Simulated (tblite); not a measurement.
Compound: C6H11OP.
SMILES with atom numbers: `[CH3:1][C:2]1=[CH:3][P@:4]1(=[O:5])[CH:6]([CH3:7])[CH3:8]` (hydrogens: H9, H10, H11 on C1; H12 on C3; H13 on C6; H14, H15, H16 on C7; H17, H18, H19 on C8)

Structure used (GFN2-xTB), in Å, numbered top down from 1:
```xyz
19
C6H11OP angstrom
C      3.1262    0.1995   -0.1274
C      1.8305   -0.2439    0.4131
C      1.2802   -1.3058    1.0289
P      0.1330    0.0765    0.9304
O     -0.2584    0.9212    2.0673
C     -1.1236   -0.1121   -0.4123
C     -1.4450    1.2770   -0.9410
C     -2.3354   -0.7843    0.2151
H      3.8925   -0.5541    0.0511
H      3.4233    1.1342    0.3473
H      3.0464    0.3828   -1.1990
H      1.5910   -2.2720    1.3741
H     -0.6913   -0.7411   -1.1936
H     -2.2393    1.2326   -1.6848
H     -1.7721    1.9122   -0.1193
H     -0.5639    1.7300   -1.3937
H     -2.0755   -1.7789    0.5757
H     -3.1466   -0.8712   -0.5064
H     -2.6820   -0.1932    1.0615
```

Calculated harmonic vibrations of the isolated species, GFN2-xTB (tblite), most abundant isotopes, no scaling. Errors from tens to a few hundred cm⁻¹ against measured bands are possible. One conformer, not necessarily the lowest.

Harmonic wavenumbers (cm⁻¹): 41.8, 87.1, 101.7, 147.3, 189.0, 200.9, 225.3, 240.7, 264.8, 321.6, 341.8, 391.6, 437.1, 604.9, 646.6, 730.8, 781.3, 923.5, 938.0, 979.2, 986.3, 991.6, 1005.8, 1026.0, 1133.0, 1145.0, 1166.5, 1230.7, 1268.8, 1286.6, 1381.7, 1400.3, 1412.1, 1454.7, 1461.1, 1476.8, 1484.3, 1487.5, 1493.8, 1671.5, 2946.6, 2998.3, 3009.0, 3011.9, 3013.3, 3015.9, 3016.1, 3017.1, 3025.6, 3028.2, 3108.0.

A = 2760, B = 1164, C = 1091 MHz; mass 130.055 u (most abundant isotopes); point group C1, symmetry number 1.

Task: What is the zero-point energy?

Result: Half the sum of the wavenumbers: 33875 cm⁻¹ = 405.23 kJ/mol.

Task: Entropy at 273.15 K, 1 bar (ideal gas, RRHO, classical rotation)?

Result: Translation 167.75, rotation 119.86, vibration 120.73: S = 408.3 J/(mol K).

Task: And Cp and H(273.15 K) − H(0)?

Result: Cp = 154.31 J/(mol K), of which vibrations give 121.06 (their classical limit is 51 R = 424.0); H(273.15 K) − H(0) = 26.66 kJ/mol without the zero-point energy, 17.58 from vibrations.

Task: Blend soft modes into free rotors: weight 1/[1 + (100 cm⁻¹/ν̃)⁴] for the oscillator and the rest for a rotor with moment μB/(μ + B), μ = h/(8π²ν), B = 10⁻⁴⁴ kg m². What vibrational entropy results?

Result: 112.53 J/(mol K) in place of 120.73, which changes −T·S at 273.15 K by +2.24 kJ/mol.

Task: What must be added to the electronic energy to get the Gibbs energy at 273.15 K and 1 bar?

Result: ZPE + [H(273.15 K) − H(0)] − T·S = 405.23 + 26.66 − 111.54 = 320.35 kJ/mol.

Task: How do the functions run with temperature in this model?

Result: 
```
T (K)  S (J/(mol K))  Cp (J/(mol K))  H − H(0) (kJ/mol)  G − H(0) (kJ/mol)  ln q(vib)
  100          291.9            85.3               5.63             -23.56       1.76
  200          364.7           127.1              16.38             -56.57       4.67
  300          423.3           164.6              30.94             -96.04       7.54
  500          524.6           235.5              71.22            -191.08      12.95
  800          652.4           307.9             153.64            -368.27      20.48
 1000          724.8           340.3             218.62            -506.13      25.09
```

q(vib) and H(0) count from the zero-point level.

Hindered rotation and anharmonicity are outside this model. Other conformers, if any are populated, would add a mixing term that is left out. The structure is chiral; the term R ln 2 for an equal mix with its mirror image is left out.
